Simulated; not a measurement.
Ho2+, 65 electrons, occupied as [Xe] 4f11. Method: Dirac Kohn-Sham, BLYP, spin-unpolarised, spherical densities, point nucleus; open shells fill j = l - 1/2 first; computed with a radial shooting solver on a logarithmic mesh with Libxc functionals.

Radial electron density D(r) = 4 pi r^2 rho(r):

r (bohr),D(r) (e/bohr)
0.0007475,3.170
0.0008564,3.960
0.0009891,5.000
0.001133,6.217
0.001309,7.805
0.001499,9.644
0.001732,12.02
0.001984,14.72
0.002291,18.16
0.002625,22.01
0.003031,26.79
0.003473,32.01
0.004011,38.29
0.004595,44.88
0.005307,52.46
0.00608,59.99
0.007022,68.05
0.008045,75.36
0.009291,82.28
0.01064,87.52
0.01229,91.20
0.01408,92.58
0.01627,91.77
0.01863,89.25
0.02152,85.67
0.02466,82.73
0.02848,81.73
0.03262,84.08
0.03768,90.59
0.04317,99.72
0.04985,110.1
0.05711,117.5
0.06596,119.4
0.07557,114.7
0.08727,104.8
0.09999,95.33
0.1155,90.79
0.1323,93.91
0.1528,102.0
0.175,106.9
0.2022,102.1
0.2316,86.86
0.2675,66.25
0.3064,51.93
0.3539,48.02
0.4055,52.39
0.4683,57.12
0.5365,55.33
0.6196,46.27
0.7098,34.96
0.8198,24.71
0.9392,18.42
1.085,14.56
1.243,11.99
1.435,9.322
1.644,6.699
1.899,4.173
2.176,2.350
2.512,1.112
2.879,0.4785
3.324,0.1693
3.809,0.05519
4.399,0.01456
5.039,0.003655

D(r) has 4 maxima, at r = 0.0144, 0.0639, 0.178, 0.483 bohr, and minima at 0.0278, 0.116, 0.346 bohr, inside which lie 2.02, 11.16, 29.54 electrons.

Cost: the calculation behind this took 0.23 s of wall time on one thread (processor not recorded).
